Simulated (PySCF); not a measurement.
PySCF input file for B(AsH2)2(H) (As2BH5), SMILES [AsH2]B[AsH2], r2SCAN/def2-TZVPD. Geometry optimised at B3LYP-D3(BJ)/def2-SVP. The structure was generated by enumeration, and PubChem lists no compound with its InChIKey, so it may never have been made.

```python
import numpy as np
from pyscf import gto, scf, dft, lo
from pyscf.data import radii
from pyscf.prop.polarizability import rks as pol

mol = gto.M(
    atom='''
    B    -0.00000000    0.00000000    0.87096391
    As    1.76913802   -0.06321801   -0.07770246
    H     2.45741048    1.07611211    0.66469414
    H     1.40233705    0.74612350   -1.31559401
    As   -1.76913802    0.06321801   -0.07770246
    H    -2.45741049   -1.07611212    0.66469414
    H    -1.40233706   -0.74612351   -1.31559400
    H    -0.00000000    0.00000000    2.07534243
    ''',
    basis='def2-TZVPD',
    charge=0,
    spin=0,
    symmetry=True,
    max_memory=1600,
    verbose=4,
)
mf = dft.RKS(mol, xc='r2scan').density_fit(auxbasis='def2-universal-jkfit')
mf.grids.level = 4
mf.conv_tol = 1e-10
mf.max_cycle = 100
mf.kernel()
mf.analyze()

# [left out here: the lines that compute and print the populations, bond orders and multipoles]
```

Output:

```
PySCF version 2.14.0

[INPUT] verbose = 4
[INPUT] num. atoms = 8
[INPUT] num. electrons = 76
[INPUT] charge = 0
[INPUT] spin (= nelec alpha-beta = 2S) = 0
[INPUT] symmetry True subgroup None
[INPUT] Mole.unit = angstrom
[INPUT] Symbol           X                Y                Z      unit          X                Y                Z       unit  Magmom
[INPUT]  1 B      0.000000000000   0.000000000000   0.870963910000 AA    0.000000000000   0.000000000000   1.645883254280 Bohr   0.0
[INPUT]  2 As     1.769138020000  -0.063218010000  -0.077702460000 AA    3.343186334355  -0.119464725040  -0.146836368605 Bohr   0.0
[INPUT]  3 H      2.457410480000   1.076112110000   0.664694140000 AA    4.643832782836   2.033557167228   1.256089881203 Bohr   0.0
[INPUT]  4 H      1.402337050000   0.746123500000  -1.315594010000 AA    2.650032958831   1.409969070102  -2.486112370018 Bohr   0.0
[INPUT]  5 As    -1.769138020000   0.063218010000  -0.077702460000 AA   -3.343186334355   0.119464725040  -0.146836368605 Bohr   0.0
[INPUT]  6 H     -2.457410490000  -1.076112120000   0.664694140000 AA   -4.643832801733  -2.033557186125   1.256089881203 Bohr   0.0
[INPUT]  7 H     -1.402337060000  -0.746123510000  -1.315594000000 AA   -2.650032977728  -1.409969088999  -2.486112351121 Bohr   0.0
[INPUT]  8 H      0.000000000000   0.000000000000   2.075342430000 AA    0.000000000000   0.000000000000   3.921828807389 Bohr   0.0

nuclear repulsion = 333.767377571028
point group symmetry = C2
symmetry origin: [-4.97296350e-10 -4.97296344e-10 -2.73512992e-09]
symmetry axis x: [ 1.00000000e+00  1.15852181e-09 -3.58275602e-11]
symmetry axis y: [ 1.15852181e-09 -1.00000000e+00 -1.04064678e-10]
symmetry axis z: [ 3.58275603e-11 -1.04064677e-10  1.00000000e+00]
num. orbitals of irrep A = 98
num. orbitals of irrep B = 92
number of shells = 74
number of NR pGTOs = 325
number of NR cGTOs = 190
basis = def2-TZVPD
ecp = {}


[settings echo left out]
init E= -4498.06515393378
HOMO (A) = -0.291416395181514  LUMO (B) = -0.150762953829988  gap/eV = 3.82738
cycle= 1 E= -4499.52510755502  delta_E= -1.46  |g|= 0.574  |ddm|= 2.61
HOMO (B) = -0.21825275222793  LUMO (B) = -0.0630915722694194  gap/eV = 4.22215
cycle= 2 E= -4499.513311168  delta_E= 0.0118  |g|= 0.575  |ddm|= 0.681
HOMO (B) = -0.241693517769024  LUMO (B) = -0.105097205819528  gap/eV = 3.71697
cycle= 3 E= -4499.54578522015  delta_E= -0.0325  |g|= 0.141  |ddm|= 0.437
HOMO (B) = -0.239640525715334  LUMO (B) = -0.0943380202676218  gap/eV = 3.95388
cycle= 4 E= -4499.55294678052  delta_E= -0.00716  |g|= 0.0184  |ddm|= 0.155
HOMO (B) = -0.24295604283575  LUMO (B) = -0.097858575237205  gap/eV = 3.94830
cycle= 5 E= -4499.55304384391  delta_E= -9.71e-05  |g|= 0.00626  |ddm|= 0.0268
HOMO (B) = -0.242133087587638  LUMO (B) = -0.0971500854325615  gap/eV = 3.94519
cycle= 6 E= -4499.55305322311  delta_E= -9.38e-06  |g|= 0.00129  |ddm|= 0.00876
HOMO (B) = -0.242207724949335  LUMO (B) = -0.0971649404759169  gap/eV = 3.94682
cycle= 7 E= -4499.55305384759  delta_E= -6.24e-07  |g|= 0.000203  |ddm|= 0.00163
HOMO (B) = -0.242206472004621  LUMO (B) = -0.0971574039169418  gap/eV = 3.94699
cycle= 8 E= -4499.55305386089  delta_E= -1.33e-08  |g|= 4.36e-05  |ddm|= 0.000358
HOMO (B) = -0.242209391691466  LUMO (B) = -0.0971614087538546  gap/eV = 3.94696
cycle= 9 E= -4499.55305386155  delta_E= -6.58e-10  |g|= 1.72e-05  |ddm|= 0.000101
HOMO (B) = -0.2422090744812  LUMO (B) = -0.0971614557831115  gap/eV = 3.94695
cycle= 10 E= -4499.55305386167  delta_E= -1.26e-10  |g|= 5.26e-06  |ddm|= 3.06e-05
HOMO (B) = -0.242209417353625  LUMO (B) = -0.0971615651703628  gap/eV = 3.94695
cycle= 11 E= -4499.55305386168  delta_E= -7.28e-12  |g|= 5.7e-07  |ddm|= 1e-05
HOMO (B) = -0.242209439856516  LUMO (B) = -0.0971616254556045  gap/eV = 3.94695
Extra cycle  E= -4499.55305386167  delta_E= 1e-11  |g|= 4.64e-07  |ddm|= 4.24e-06
converged SCF energy = -4499.55305386167
**** SCF Summaries ****
Total Energy =                       -4499.553053861668559
Nuclear Repulsion Energy =             333.767377571027907
One-electron Energy =                -6931.812053092136011
Two-electron Energy =                 2098.491621659439261
Two-electron Coulomb Energy =         2270.477261880209426
DFT Exchange-Correlation Energy =     -171.985640220770165
HOMO-LUMO gap [eV] =                     3.946952069020531
Wave-function symmetry = A
occupancy for each irrep:      A    B
                              20   18
**** MO energy ****
MO #1 (A #1), energy= -425.247001691649 occ= 2
MO #2 (B #1), energy= -425.247001602277 occ= 2
MO #3 (A #2), energy= -53.6353909411912 occ= 2
MO #4 (B #2), energy= -53.6353909326524 occ= 2
MO #5 (A #3), energy= -47.8904119769698 occ= 2
MO #6 (B #3), energy= -47.8904088201556 occ= 2
MO #7 (B #4), energy= -47.8899242264908 occ= 2
MO #8 (A #4), energy= -47.8899218597379 occ= 2
MO #9 (A #5), energy= -47.8892200139748 occ= 2
MO #10 (B #5), energy= -47.88921990557 occ= 2
MO #11 (B #6), energy= -6.92482048849082 occ= 2
[...]
pop of  0 B 3dxy          0.00087
pop of  0 B 3dyz          0.00074
pop of  0 B 3dz^2         0.00070
pop of  0 B 3dxz          0.00214
pop of  0 B 3dx2-y2       0.00285
pop of  0 B 4dxy          0.00020
pop of  0 B 4dyz          0.00014
pop of  0 B 4dz^2         0.00082
pop of  0 B 4dxz          0.00017
pop of  0 B 4dx2-y2       0.00018
pop of  0 B 5dxy          0.00089
pop of  0 B 5dyz          0.00031
pop of  0 B 5dz^2         0.00102
pop of  0 B 5dxz          0.00078
pop of  0 B 5dx2-y2       0.00062
pop of  0 B 4f-3          0.00035
pop of  0 B 4f-2          0.00005
pop of  0 B 4f-1          0.00011
pop of  0 B 4f+0          0.00072
pop of  0 B 4f+1          0.00008
pop of  0 B 4f+2          0.00097
pop of  0 B 4f+3          0.00066
pop of  1 As 1s           1.99997
pop of  1 As 2s           1.99966
pop of  1 As 3s           1.99891
pop of  1 As 4s           1.54027
pop of  1 As 5s           0.00248
pop of  1 As 6s           0.00111
pop of  1 As 7s           0.00054
pop of  1 As 2px          1.99997
pop of  1 As 2py          1.99997
pop of  1 As 2pz          1.99997
pop of  1 As 3px          1.99983
pop of  1 As 3py          1.99984
pop of  1 As 3pz          1.99982
pop of  1 As 4px          1.10142
pop of  1 As 4py          1.29919
pop of  1 As 4pz          0.95139
pop of  1 As 5px          0.00571
pop of  1 As 5py          0.00388
pop of  1 As 5pz          0.00887
pop of  1 As 6px          0.00222
pop of  1 As 6py          0.00098
pop of  1 As 6pz          0.00287
pop of  1 As 3dxy         1.99952
pop of  1 As 3dyz         1.99944
pop of  1 As 3dz^2        1.99953
pop of  1 As 3dxz         1.99946
pop of  1 As 3dx2-y2      1.99953
pop of  1 As 4dxy         0.00360
pop of  1 As 4dyz         0.00491
pop of  1 As 4dz^2        0.00133
pop of  1 As 4dxz         0.00224
pop of  1 As 4dx2-y2      0.00299
pop of  1 As 5dxy         0.00034
pop of  1 As 5dyz         0.00040
pop of  1 As 5dz^2        0.00067
pop of  1 As 5dxz         0.00052
pop of  1 As 5dx2-y2      0.00021
pop of  1 As 6dxy         0.00015
pop of  1 As 6dyz         0.00006
pop of  1 As 6dz^2        0.00007
pop of  1 As 6dxz         0.00025
pop of  1 As 6dx2-y2      0.00023
pop of  1 As 7dxy         0.00005
pop of  1 As 7dyz         0.00001
pop of  1 As 7dz^2        0.00002
pop of  1 As 7dxz         0.00011
pop of  1 As 7dx2-y2      0.00004
pop of  1 As 4f-3         0.00003
pop of  1 As 4f-2         0.00030
pop of  1 As 4f-1         0.00029
pop of  1 As 4f+0         0.00027
pop of  1 As 4f+1         0.00005
pop of  1 As 4f+2         0.00014
pop of  1 As 4f+3         0.00033
pop of  2 H 1s            0.97199
pop of  2 H 2s            0.00448
pop of  2 H 3s            0.00066
pop of  2 H 2px           0.00095
pop of  2 H 2py           0.00155
pop of  2 H 2pz           0.00065
pop of  2 H 3px           0.00027
pop of  2 H 3py           0.00070
pop of  2 H 3pz           0.00071
pop of  3 H 1s            0.98138
pop of  3 H 2s            0.00415
pop of  3 H 3s            0.00067
pop of  3 H 2px           0.00036
pop of  3 H 2py           0.00093
pop of  3 H 2pz           0.00193
pop of  3 H 3px           0.00093
pop of  3 H 3py           0.00061
pop of  3 H 3pz           0.00022
pop of  4 As 1s           1.99997
pop of  4 As 2s           1.99966
pop of  4 As 3s           1.99891
pop of  4 As 4s           1.54027
pop of  4 As 5s           0.00248
pop of  4 As 6s           0.00111
pop of  4 As 7s           0.00054
pop of  4 As 2px          1.99997
pop of  4 As 2py          1.99997
pop of  4 As 2pz          1.99997
pop of  4 As 3px          1.99983
pop of  4 As 3py          1.99984
pop of  4 As 3pz          1.99982
pop of  4 As 4px          1.10142
pop of  4 As 4py          1.29919
pop of  4 As 4pz          0.95139
pop of  4 As 5px          0.00571
pop of  4 As 5py          0.00388
pop of  4 As 5pz          0.00887
pop of  4 As 6px          0.00222
pop of  4 As 6py          0.00098
pop of  4 As 6pz          0.00287
pop of  4 As 3dxy         1.99952
pop of  4 As 3dyz         1.99944
pop of  4 As 3dz^2        1.99953
pop of  4 As 3dxz         1.99946
pop of  4 As 3dx2-y2      1.99953
pop of  4 As 4dxy         0.00360
pop of  4 As 4dyz         0.00491
pop of  4 As 4dz^2        0.00133
pop of  4 As 4dxz         0.00224
pop of  4 As 4dx2-y2      0.00299
pop of  4 As 5dxy         0.00034
pop of  4 As 5dyz         0.00040
pop of  4 As 5dz^2        0.00067
pop of  4 As 5dxz         0.00052
pop of  4 As 5dx2-y2      0.00021
pop of  4 As 6dxy         0.00015
pop of  4 As 6dyz         0.00006
pop of  4 As 6dz^2        0.00007
pop of  4 As 6dxz         0.00025
pop of  4 As 6dx2-y2      0.00023
pop of  4 As 7dxy         0.00005
pop of  4 As 7dyz         0.00001
pop of  4 As 7dz^2        0.00002
pop of  4 As 7dxz         0.00011
pop of  4 As 7dx2-y2      0.00004
pop of  4 As 4f-3         0.00003
pop of  4 As 4f-2         0.00030
pop of  4 As 4f-1         0.00029
pop of  4 As 4f+0         0.00027
pop of  4 As 4f+1         0.00005
pop of  4 As 4f+2         0.00014
pop of  4 As 4f+3         0.00033
pop of  5 H 1s            0.97199
pop of  5 H 2s            0.00448
pop of  5 H 3s            0.00066
pop of  5 H 2px           0.00095
pop of  5 H 2py           0.00155
pop of  5 H 2pz           0.00065
pop of  5 H 3px           0.00027
pop of  5 H 3py           0.00070
pop of  5 H 3pz           0.00071
pop of  6 H 1s            0.98138
pop of  6 H 2s            0.00415
pop of  6 H 3s            0.00067
pop of  6 H 2px           0.00036
pop of  6 H 2py           0.00093
pop of  6 H 2pz           0.00193
pop of  6 H 3px           0.00093
pop of  6 H 3py           0.00061
pop of  6 H 3pz           0.00022
pop of  7 H 1s            0.95602
pop of  7 H 2s            0.00353
pop of  7 H 3s            0.00105
pop of  7 H 2px           0.00038
pop of  7 H 2py           0.00002
pop of  7 H 2pz           0.00116
pop of  7 H 3px           0.00141
pop of  7 H 3py           0.00017
pop of  7 H 3pz           0.00014
 [note: PySCF takes these on meta-Lowdin orbitals]
 ** Mulliken atomic charges  **
charge of    0B =     -0.21781
charge of    1As =      0.06401
charge of    2H =      0.01802
charge of    3H =      0.00882
charge of    4As =      0.06401
charge of    5H =      0.01802
charge of    6H =      0.00882
charge of    7H =      0.03611
Dipole moment(X, Y, Z, Debye): -0.00000, -0.00000,  0.01536
Mulliken charges [ 0.1498 -0.3626  0.1385  0.1342 -0.3626  0.1385  0.1342  0.0299] spin [0. 0. 0. 0. 0. 0. 0. 0.]
lowdin charges [-0.9339  0.8025 -0.1521 -0.1534  0.8025 -0.1521 -0.1534 -0.06  ] spin [0. 0. 0. 0. 0. 0. 0. 0.]
meta_lowdin charges [-0.2178  0.064   0.018   0.0088  0.064   0.018   0.0088  0.0361] spin [0. 0. 0. 0. 0. 0. 0. 0.]
IAO charges [-0.2702  0.1327 -0.0032 -0.0132  0.1327 -0.0032 -0.0132  0.0376] spin [0. 0. 0. 0. 0. 0. 0. 0.]
bond order B1-As2: Mayer 1.038, Wiberg (Lowdin) 1.606
bond order B1-H3: Mayer 0.034, Wiberg (Lowdin) 0.255
bond order As2-H3: Mayer 0.917, Wiberg (Lowdin) 1.076
bond order B1-H4: Mayer 0.040, Wiberg (Lowdin) 0.257
bond order As2-H4: Mayer 0.915, Wiberg (Lowdin) 1.076
bond order H3-H4: Mayer 0.007, Wiberg (Lowdin) 0.143
bond order B1-As5: Mayer 1.038, Wiberg (Lowdin) 1.606
bond order As2-As5: Mayer 0.075, Wiberg (Lowdin) 0.249
bond order B1-H6: Mayer 0.034, Wiberg (Lowdin) 0.255
bond order As5-H6: Mayer 0.917, Wiberg (Lowdin) 1.076
bond order B1-H7: Mayer 0.040, Wiberg (Lowdin) 0.257
bond order As5-H7: Mayer 0.915, Wiberg (Lowdin) 1.076
bond order H6-H7: Mayer 0.007, Wiberg (Lowdin) 0.143
bond order B1-H8: Mayer 0.933, Wiberg (Lowdin) 0.958
bond order As2-H8: Mayer -0.007, Wiberg (Lowdin) 0.179
bond order As5-H8: Mayer -0.007, Wiberg (Lowdin) 0.179
dipole / D [-0.     -0.      0.0154] traceless quadrupole (Buckingham) / D A [[-1.4465  4.2228 -0.    ]
 [ 4.2228 -0.4459 -0.    ]
 [-0.     -0.      1.8924]]
ESP charges [ 0.0993 -0.1902  0.0662  0.0769 -0.1902  0.0662  0.0769 -0.0051]
Isotropic polarizability 86.7181351141
Polarizability anisotropy 44.9105045773
```

The calculation finished and met its thresholds.
